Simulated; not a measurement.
PBE against PBE0-D3(BJ) for ScH2, multiplicity 2. Each level is taken at its own relaxed geometries (where no basis is named, def2-TZVP; DFT functionals carry a dispersion term only where D3 is named).

The structure compared is the lowest at PBE0-D3(BJ) among those that both levels reach and that pass the checks made (modes over 15 cm⁻¹, clear bonding, no singlet with degenerate open orbitals and, where defined, T1 under 0.022 for singlets or 0.03 for open shells and <S²> within 0.1 of the pure value). Its geometry at PBE0-D3(BJ):

```xyz
3

Sc    -0.4754     0.0000     0.0000
H      0.4332     0.0000     1.5784
H      0.4332     0.0000    -1.5784
```
Charge 0, spin multiplicity 2.

| quantity | BLYP/6-31G* | PBE | PBE0-D3(BJ) | PBE − PBE0-D3(BJ) |
|---|---|---|---|---|
| mean Sc–H bond (Å) | 1.825 | 1.817 | 1.821 | -0.004 |
| highest mode (cm⁻¹) | 1512 | 1508 | 1512 | -4 |
| harmonic zero-point energy (kcal/mol) | 4.99 | 5.02 | 5.05 | -0.02 |

The ab initio and DFT runs are unrestricted. Only some starts were tried; other isomers or loose complexes may lie lower. Modes are matched by rank, not by symmetry. CCSD(T) was run as well, but none of its ends passes the checks.

PBE0-D3(BJ) is itself an approximate functional, so these are differences between two approximations. Differences are taken before rounding.
Like structures have the same bonds, angles within 12° and torsions within 30°; open shells and d-metal species must also agree within 0.045 Å and 12 % in the top mode, and such a diatomic may not be both longer by over 0.015 Å and stiffer by over 3 % at one level, to screen out the grossest mismatches of electronic state.
The multiplicity was held at 2; other spin states were not compared, and one may lie lower.
Bonds are judged by distance (1.2 times the sum of covalent radii, 1.32 for bridging hydrogen, 1.5 where pieces are held stiffly; atoms across a flat four-ring of two O, N, S or halogen bridges, and doubly bridged s-block atoms, are not joined).
